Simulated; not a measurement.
Input (B3LYP-D3(BJ)/def2-TZVP):

Input:
```yaml
crystal:
  periodic: [false, false, false]
  atoms:
    - {symbol: C, position_ang: [0.30123512, -0.39651012, 0.03438989]}
    - {symbol: C, position_ang: [-0.93473385, -0.04049030, 0.05406015]}
    - {symbol: F, position_ang: [-1.61327324, 1.07143801, -0.02060393]}
    - {symbol: Cl, position_ang: [1.65564790, 0.75668471, -0.12947371]}
    - {symbol: H, position_ang: [0.63059793, -1.41427357, 0.11456585]}
basis:
  gaussian:
    orbitals: def2-TZVP
hamiltonian:
  xc: b3lyp
  dispersion: d3bj
magnetization: {spin_polarized: true, initial_magnetization: 1}
relax: {f_tol: 0.002, max_steps: 150}
```

End of the output:

```
relax step   7: F+E_penalty+E_count = -17329.40516653 eV  Δ(F+E_penalty+E_count) = -4.479e-7 eV  max|allowed force component| = 1.740e-3 eV/Å  Δτ_max = 0.0002 Å  (27 SCF iters, accepted)
integrals: 0.05 GiB planned
823 factors; their error is unknown
mean field: 0.58 GiB planned
mean field evaluation 64: about -17328.9213 eV, gradient 8.6e0 eV
mean field -17329.24778143 eV, -636.8381097816 hartree, gradient 3.9e-5 eV, S^2 0.760526; 1 other end points of the search recorded, 0 dependent functions left out
the calculation of the forces begins
reference -17329.24799300 eV, -636.8381175566 hartree; 20, 19 occupied and 116, 117 virtual orbitals, 823 factors
Total energy: -17329.40537810 eV, -636.8439013523 hartree
Atom 0 at     0.314914    -0.398586     0.034049 Å, force    -0.001740     0.001089     0.000118 eV/Å
Atom 1 at    -0.951396    -0.063114     0.056623 Å, force    -0.000082    -0.000254    -0.000379 eV/Å
Atom 2 at    -1.550226     1.088086    -0.024665 Å, force     0.000856    -0.000526     0.000249 eV/Å
Atom 3 at     1.596176     0.776048    -0.128783 Å, force     0.000435     0.000004    -0.000105 eV/Å
Atom 4 at     0.630005    -1.425585     0.115714 Å, force     0.000531    -0.000314     0.000117 eV/Å
Dipole moment:    -0.033145    -0.224955     0.022206 e Å
```
